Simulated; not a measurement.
The uranium ion U4+, configuration [Hg] 5f2 6p4 7s2 (not the ground configuration). All-electron calculation, Dirac Kohn-Sham, OLYP, spin-unpolarised, spherical densities, finite nucleus; open shells fill j = l - 1/2 first; Fermi nuclear charge, rms radius 5.8571 fm. Program: a radial shooting solver on a logarithmic mesh with Libxc functionals. Some entries of the table are withheld. Estimate them.

orbital  occ.  eigenvalue (eV)  <r> (bohr)  <r^2> (bohr^2)
1s1/2       2        -115683.7     0.01366             (1)
2s1/2       2        -21656.23     0.05656        0.003861
2p1/2       2        -20907.71     0.04577        0.002657
2p3/2       4        -17082.07     0.05599        0.003821
3s1/2       2        -5504.920      0.1472         0.02496
3p1/2       2        -5159.541      0.1382         0.02240
3p3/2       4        -4277.875      0.1566         0.02852
3d3/2       4        -3722.895      0.1350         0.02139
3d5/2       6        -3543.727      0.1405         0.02302
4s1/2       2        -1438.648      0.3200          0.1158
4p1/2       2        -1282.085      0.3182          0.1154
4p3/2       4        -1051.942      0.3547          0.1429
4d3/2       4        -800.3589      0.3513          0.1423
4d5/2       6        -757.9521      0.3623          0.1510
4f5/2       6        -427.0289      0.3515          0.1447
4f7/2       8        -415.9614      0.3569          0.1491
5s1/2       2        -356.5370      0.6671          0.4975
5p1/2       2        -295.5111      0.6935             (2)
5p3/2       4        -240.8255      0.7719             (3)
5d3/2       4        -150.8170      0.8619             (4)
5d5/2       6        -142.6208      0.8889             (5)
6s1/2       2         -91.3310       1.421           2.247
6p1/2       2         -72.4019       1.554           2.693
6p3/2       2         -61.6858       1.733           3.349
5f5/2       2         -48.1221         (6)           1.867
5f7/2       0         -47.0633         (7)           1.932
6d3/2       0         -37.7715         (8)           5.414
6d5/2       0         -36.5503         (9)           5.733
7s1/2       2         -33.4924       2.943           9.583
7p1/2       0         -27.8224       3.292           12.02
7p3/2       0         -25.2672       3.599           14.36
6f5/2       0         -17.8265       3.814           16.33
6f7/2       0         -17.7003       3.849           16.63

Answer. 
(1) 1s1/2 <r^2> (bohr^2): 0.0002622
(2) 5p1/2 <r^2> (bohr^2): 0.5401
(3) 5p3/2 <r^2> (bohr^2): 0.6684
(4) 5d3/2 <r^2> (bohr^2): 0.8425
(5) 5d5/2 <r^2> (bohr^2): 0.8959
(6) 5f5/2 <r> (bohr): 1.260
(7) 5f7/2 <r> (bohr): 1.282
(8) 6d3/2 <r> (bohr): 2.197
(9) 6d5/2 <r> (bohr): 2.261

The run behind this needed 0.22 s on one thread (processor not recorded).
